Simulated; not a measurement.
The numbers below are computed, except where a source is named.
Problem. These are the eigenvalues of the occupied orbitals of an atom or ion with whole-number occupations (eV). Code: a radial shooting solver on a logarithmic mesh with Libxc functionals. Model: Dirac Kohn-Sham, PBE, spin-unpolarised, spherical densities, finite nucleus; Fermi nuclear charge, rms radius of each element as measured or else 0.836 A^(1/3) + 0.57 fm.

orbital  eigenvalue
1s1/2     -182191.0
2s1/2     -36678.80
2p1/2     -35721.31
2p3/2     -25936.93
3s1/2     -9767.789
3p1/2     -9297.675
3p3/2     -6942.687
3d3/2     -6200.923
3d5/2     -5789.077
4s1/2     -2752.785
4p1/2     -2523.446
4p3/2     -1857.796
4d3/2     -1499.223
4d5/2     -1389.574
4f5/2     -918.4241
4f7/2     -886.4244
5s1/2     -693.9827
5p1/2     -592.5775
5p3/2     -405.2723
5d3/2     -257.1617
5d5/2     -230.3537
6s1/2     -116.8651
6p1/2      -81.6396
5f5/2      -57.7337
5f7/2      -52.3783
6p3/2      -45.1879
7s1/2       -7.9831
6d3/2       -7.2085
6d5/2       -4.8124

Which element is it, and in what charge state? The configuration may be excited. Open shells, if any, fill j = l - 1/2 first.

Solution. Z = 110, darmstadtium, charge 0: Ds in [Rn] 5f14 6d9 7s1. The list shows which subshells hold electrons but not how many an open one holds; the 1s level, -6695.4 hartree, gives Z - s = 115.7 by -(Z - s)^2/2, which with screening and relativity narrows Z to a few neighbours, and the depths of the outer levels then fix element, charge and occupations together.

Run time: the run behind this took 0.31 s of wall time on one thread (processor not recorded).
